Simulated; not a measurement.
Problem. The mean radii <r> (bohr) of the occupied orbitals of an atom or ion are listed with their occupations. Calculated with a radial shooting solver on a logarithmic mesh with Libxc functionals: scalar-relativistic Kohn-Sham, LDA (Slater exchange, Perdew-Wang correlation), spin-polarised, spherical densities, finite nucleus; Fermi nuclear charge, rms radius of each element as measured or else 0.836 A^(1/3) + 0.57 fm.

orbital  occ.      <r>
1s down     1  0.01302
1s up       1  0.01302
2s up       1  0.05463
2s down     1  0.05463
2p up       3  0.05133
2p down     3  0.05133
3s up       1   0.1410
3s down     1   0.1410
3p up       3   0.1459
3p down     3   0.1459
3d up       5   0.1329
3d down     5   0.1329
4s up       1   0.3043
4s down     1   0.3043
4p up       3   0.3291
4p down     3   0.3291
4d up       5   0.3408
4d down     5   0.3407
4f up       7   0.3339
4f down     7   0.3338
5s up       1   0.6264
5s down     1   0.6251
5p up       3   0.7067
5p down     3   0.7049
5d up       5   0.8236
5d down     5   0.8215
6s up       1    1.364
6s down     1    1.376
6p up       3    1.670
6p down     3    1.697
5f up       6    1.232

Name the element and its charge. Open shells, if any, are filled with parallel spins first.

Solution. Z = 95, americium, charge +3: Am3+ in [Rn] 5f6. The 1s radius gives Z: for a bare nucleus <r> = (2 gamma + 1)/(2Z) with gamma = sqrt(1 - (Z/c)^2), 0.01285 bohr for Z = 95, and screening makes it slightly larger (0.01302 here). The occupations add up to 92, and the charge is Z minus that.

The calculation behind this took 0.45 s of wall time on one thread (processor not recorded).
